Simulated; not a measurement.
All-electron atom: Sg2+ in [Rn] 5f14 6d3 7s1.

All-electron calculation, non-relativistic Kohn-Sham, TPSS, spin-polarised, spherical densities, point nucleus; open shells are filled with parallel spins first (spin-orbit coupling, left out, can overturn this in heavy ions); meta-GGA in the generalised Kohn-Sham scheme; relativity is left out, which matters for an element this heavy. Program: a radial shooting solver on a logarithmic mesh with Libxc functionals.

Energy parts (hartree):
total: -35928.0498
kinetic: 35921.8660
electron-nucleus: -85166.0127
Hartree: 13864.4642
exchange-correlation: -548.3674

Orbitals (lengths in bohr, moments of r in powers of bohr):
| orbital | occ. | eigenvalue (hartree) | <r> |
|---|---|---|---|
| 1s up | 1 | -4957.249 | 0.01425 |
| 1s down | 1 | -4957.249 | 0.01425 |
| 2s up | 1 | -885.2373 | 0.05932 |
| 2s down | 1 | -885.2336 | 0.05932 |
| 2p up | 3 | -860.3749 | 0.04995 |
| 2p down | 3 | -860.3721 | 0.04995 |
| 3s up | 1 | -234.2174 | 0.1461 |
| 3s down | 1 | -234.2164 | 0.1461 |
| 3p up | 3 | -221.6986 | 0.1381 |
| 3p down | 3 | -221.6977 | 0.1381 |
| 3d up | 5 | -198.3837 | 0.1190 |
| 3d down | 5 | -198.3815 | 0.1190 |
| 4s up | 1 | -64.18325 | 0.3039 |
| 4s down | 1 | -64.18173 | 0.3039 |
| 4p up | 3 | -58.10787 | 0.3014 |
| 4p down | 3 | -58.10598 | 0.3013 |
| 4d up | 5 | -46.73325 | 0.2933 |
| 4d down | 5 | -46.73054 | 0.2933 |
| 4f up | 7 | -30.77165 | 0.2727 |
| 4f down | 7 | -30.76891 | 0.2727 |
| 5s up | 1 | -15.16728 | 0.6046 |
| 5s down | 1 | -15.16256 | 0.6047 |
| 5p up | 3 | -12.59774 | 0.6222 |
| 5p down | 3 | -12.59323 | 0.6223 |
| 5d up | 5 | -7.98198 | 0.6668 |
| 5d down | 5 | -7.97697 | 0.6667 |
| 5f up | 7 | -2.28505 | 0.8167 |
| 5f down | 7 | -2.27181 | 0.8126 |
| 6s up | 1 | -2.74515 | 1.334 |
| 6s down | 1 | -2.68682 | 1.323 |
| 6p up | 3 | -1.98435 | 1.470 |
| 6p down | 3 | -1.91442 | 1.456 |
| 6d up | 3 | -0.85904 | 1.970 |
| 6d down | 0 | -0.77262 | 1.969 |
| 7s up | 1 | -0.65025 | 3.173 |

The highest occupied level is 7s up at -17.694 eV. The configuration is held as typed, so some empty levels lie below it. The electron density at the nucleus is 8.639e+05 e/bohr^3. Summed over all electrons, <r^2> = 65.57 bohr^2, which gives a Langevin (diamagnetic) susceptibility term of -51.9 x 10^-6 cm^3/mol. For comparison, the ionisation energy in NIST's Atomic Spectra Database is 25.8 eV (semi-empirical). In exact Kohn-Sham theory the highest level is minus the ionisation energy, but local and semilocal functionals leave it too shallow, through self-interaction and a potential that decays too fast; potentials with the right tail come closer.

Time and hardware: the calculation behind this took 0.38 s of wall time on one thread (processor not recorded).
